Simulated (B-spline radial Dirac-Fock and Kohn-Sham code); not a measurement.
**Binding energies of Th¹¹⁺**

System: thorium as Th¹¹⁺ in the configuration 1s2 2s2 2p6 3s2 3p6 3d10 4s2 4p6 4d10 4f14 5s2 5p6 5d10 6s1; nuclear rms radius 5.7848 fm (A = 232).

The run's input, task.json:

```json
{"items": [{
  "Z": 90,
  "q": 11,
  "cfg": [[1, 0, 2], [2, 0, 2], [2, 1, 6], [3, 0, 2], [3, 1, 6], [3, 2, 10], [4, 0, 2], [4, 1, 6], [4, 2, 10], [4, 3, 14], [5, 0, 2], [5, 1, 6], [5, 2, 10], [6, 0, 1]],
  "A": 232,
  "rrms": 5.7848,
  "do": ["binding"]
}]}
```

Launch: `python xray_run.py task.json out`

Method: Dirac-Fock energy differences between relaxed states, corrected for Breit and QED terms. Computed with an atomic code on a B-spline grid. Correlation energy is missing from these numbers. Energies are counted from the vacuum level. Subshells whose hole state is unreliable or did not converge are left out.

All terms are in eV, carry their sign (relaxation lowers the binding energy) and add up to the binding energy; ⟨r⟩ is the mean radius of the orbital in the initial state.

```tsv
subshell	−ε (Koopmans)	relaxation	Breit	self-energy	vacuum polarisation	binding energy	⟨r⟩ (bohr)
K (1s)	110588.5	-97.25	-444.37	-312.37	75.53	109810.1	0.014
L1 (2s)	20792.5	-56.21	-54.46	-50.28	11.67	20643.3	0.058
L2 (2p1/2)	20013.1	-61.81	-90.12	-3.85	1.24	19858.6	0.048
L3 (2p3/2)	16575.8	-56.16	-48.99	-4.54	-0.36	16465.7	0.057
M1 (3s)	5404.8	-29.56	-10.64	-11.80	2.72	5355.6	0.152
M2 (3p1/2)	5051.9	-31.03	-18.03	-1.19	0.32	5001.9	0.143
M3 (3p3/2)	4256.1	-27.94	-9.11	-1.19	-0.11	4217.7	0.161
M4 (3d3/2)	3696.2	-31.53	-7.90	0.77	-0.12	3657.4	0.139
M5 (3d5/2)	3534.2	-30.49	-5.18	0.35	-0.11	3498.8	0.144
N1 (4s)	1514.6	-11.14	-2.40	-3.11	0.72	1498.7	0.331
N2 (4p1/2)	1355.6	-11.14	-4.16	-0.25	0.08	1340.1	0.330
N3 (4p3/2)	1147.7	-9.56	-1.80	-0.26	-0.04	1136.0	0.365
N4 (4d3/2)	892.4	-9.76	-1.28	0.23	-0.04	881.5	0.363
N5 (4d5/2)	853.6	-9.29	-0.64	0.13	-0.04	843.8	0.373
N6 (4f5/2)	517.1	-9.96	0.03	0.19	-0.03	507.4	0.366
N7 (4f7/2)	507.4	-9.71	0.31	0.16	-0.03	498.1	0.372
O2 (5p1/2)	396.7	-2.12	-0.88	-0.04	0.01	393.7	0.730
O3 (5p3/2)	348.5	-1.66	-0.33	-0.04	-0.01	346.5	0.800
O4 (5d3/2)	251.5	-1.35	-0.16	0.06	-0.01	250.0	0.887
O5 (5d5/2)	244.1	-1.23	-0.05	0.04	-0.01	242.9	0.913
P1 (6s)	182.1	-0.25	-0.14	-0.21	0.05	181.5	1.399
```

For the deepest level, K (1s), the Breit terms make up -0.405 % of the binding energy, QED -0.216 % and orbital relaxation -0.089 %.

Spin-orbit splittings: 2p 3392.9 eV, 3p 784.2 eV, 3d 158.7 eV, 4p 204.1 eV, 4d 37.74 eV, 4f 9.27 eV, 5p 47.17 eV, 5d 7.16 eV.

Going to the tabulated ground configuration of the next ion removes an electron from P1 (6s), computed at 181.5 eV. NIST lists 181 ± 2.5 eV as the ionisation energy of this species (theoretical), -0.52 eV from the computed value, within the stated uncertainty.
